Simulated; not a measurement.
Lv, configuration [Rn] 5f14 6d10 7s2 7p4 (a chosen configuration; the ground configuration is not known). Calculated with a radial shooting solver on a logarithmic mesh with Libxc functionals: scalar-relativistic Kohn-Sham, BLYP, spin-unpolarised, spherical densities, point nucleus.

Unscreened Slater integrals over Kohn-Sham orbitals (eV).

F0(7p,7p): 8.0352
F2(7p,7p): 4.2976
F0(7p,7s): 9.4743
G1(7p,7s): 4.2509
F0(7p,6d): 9.9682
F2(7p,6d): 3.2618
G1(7p,6d): 1.3273
G3(7p,6d): 1.0817
F0(7p,6p): 10.255
F2(7p,6p): 2.3608
G0(7p,6p): 0.33884
G2(7p,6p): 0.47563
F0(7s,7s): 12.647
F0(7s,6d): 14.257
G2(7s,6d): 4.8367
F0(7s,6p): 15.181
G1(7s,6p): 2.0055
F0(6d,6d): 17.437
F2(6d,6d): 9.3716
F4(6d,6d): 6.3496
F0(6d,6p): 19.624
F2(6d,6p): 9.9102
G1(6d,6p): 11.306
G3(6d,6p): 7.1791
F0(6p,6p): 23.270
F2(6p,6p): 12.775

Derived for the open shells (J is the average intra-shell exchange parameter used in DFT+U). 7p: J = F2/5 = 0.8595 eV.

The run behind this took 0.22 s on one thread (processor not recorded).
